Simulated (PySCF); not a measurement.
Series CXY, Y = chloro, computed as singlets and as triplets. Isolated molecules, 0 K electronic values unless said otherwise. One relaxed conformer stands for each flexible species; it need not be the lowest. Strings in code marks are SMILES.

The numbers are results of PBE-D3(BJ)/def2-TZVP // PBE0-D3(BJ)/def2-TZVP in PySCF, not measurements. 

| species | highest occupied spin orbital (eV) | dipole moment (D) |
|---|---|---|
| X = chloro, multiplicity 3 (`Cl[C]Cl` (excited triplet)) | -4.63 | 0.49 |
| X = silyl, multiplicity 3 (`[C](Cl)[SiH3]` (lower triplet)) | (withheld) | 0.48 |
| X = boryl, multiplicity 1 (`B[C]Cl` (lower singlet)) | – | 1.79 |
| X = boryl, multiplicity 3 (`B[C]Cl` (excited triplet)) | -5.62 | – |
| X = ethynyl, multiplicity 3 (`C#C[C]Cl` (triplet; the order of the spin states depends on the level)) | (withheld) | 0.68 |
| X = vinyl, multiplicity 3 (`C=C[C]Cl` (triplet; the order of the spin states depends on the level; C–C–C–Cl torsion 0°)) | -4.74 | – |
| X = H, multiplicity 3 (`[CH]Cl` (triplet; the order of the spin states depends on the level)) | -4.93 | 0.76 |

Problem. Fill in the missing entries.

Solution. 
- X = silyl, multiplicity 3 (`[C](Cl)[SiH3]` (lower triplet)), highest occupied spin orbital (eV): -5.10
- X = ethynyl, multiplicity 3 (`C#C[C]Cl` (triplet; the order of the spin states depends on the level)), highest occupied spin orbital (eV): -4.96
